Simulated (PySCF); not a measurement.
Lowest singlet excitation (eV) of eight silicon and germanium compounds: TDA-PBE beside TDA-LC-ωPBE, computed with PySCF for isolated molecules in the bases named; differences from unrounded values. The eight are the first of their class met in an unordered collection, after screening for sound electronic states; none was chosen by its value. Each molecule has one DFT geometry for both levels.

```
molecule                                                   basis  TDA-LC-ωPBE  TDA-PBE  difference
-----------------------------------------------------  ---------  -----------  -------  ----------
C₃H₁₀OSi₂, SMILES C[Si@H]1CO[C@H]1[SiH3]               def2-SVPD         6.69     5.05       -1.63
C4H10OSi, SMILES C[SiH2]C1COC1                         def2-SVPD         7.30     5.38       -1.92
Si(H)(Cl)(OH)(OMe) (CH5ClO2Si), SMILES [SiH](OC)(O)Cl  def2-SVPD         8.62     6.68       -1.94
C₄H₁₀OSi, SMILES C[C@@]1([SiH3])CCO1                   def2-SVPD         7.05        …           …
C₃H₁₁NSi₂, SMILES C=CN([SiH3])C[SiH3]                  def2-SVPD         6.03     4.35       -1.68
SiCl2Br2, SMILES Cl[Si](Br)(Cl)Br                      def2-SVPD         6.73        …           …
Si(GeH3)(H)2(OMe) (CH8GeOSi), SMILES O(C)[SiH2][GeH3]  def2-SVPD         6.64     5.52       -1.12
C4H7FSi, SMILES [Si@@H]1(C=C[C@H]1F)C                  def2-SVPD         6.36        …           …
```

### Question
Fill in the missing entries. (The exact figures need the calculation; the answer reports its results.)

### Answer

- C₄H₁₀OSi, SMILES C[C@@]1([SiH3])CCO1, TDA-PBE: 5.26
- C₄H₁₀OSi, SMILES C[C@@]1([SiH3])CCO1, difference: -1.78
- C4H7FSi, SMILES [Si@@H]1(C=C[C@H]1F)C, TDA-PBE: 4.96
- C4H7FSi, SMILES [Si@@H]1(C=C[C@H]1F)C, difference: -1.40
- SiCl2Br2, SMILES Cl[Si](Br)(Cl)Br, TDA-PBE: 5.30
- SiCl2Br2, SMILES Cl[Si](Br)(Cl)Br, difference: -1.43

TDA-PBE lies below TDA-LC-ωPBE in 8 and above it in 0 of the eight; the mean signed difference is -1.61 and the largest -1.94 eV.
